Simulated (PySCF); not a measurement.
Input for PySCF:
```python
from pyscf import gto, scf, dft

mol = gto.Mole()
mol.atom = '''
    Cl    0.00000000    0.00000000    0.00000000
'''
mol.basis = 'aug-cc-pvdz'
mol.spin = 1
mol.verbose = 4
mol.build()

mf = dft.UKS(mol)
mf.xc = 'r2scan'
mf.kernel()
```

Problem. What does this run give for the dipole moment, HOMO energy, number of basis functions, total energy?

Solution. 
- dipole moment = 0.00 D
- HOMO energy = -8.45 eV
- number of basis functions = 27
- total energy = -460.1109 Eh

These values belong to the state on which the SCF converged, which isn't shown to be the lowest.
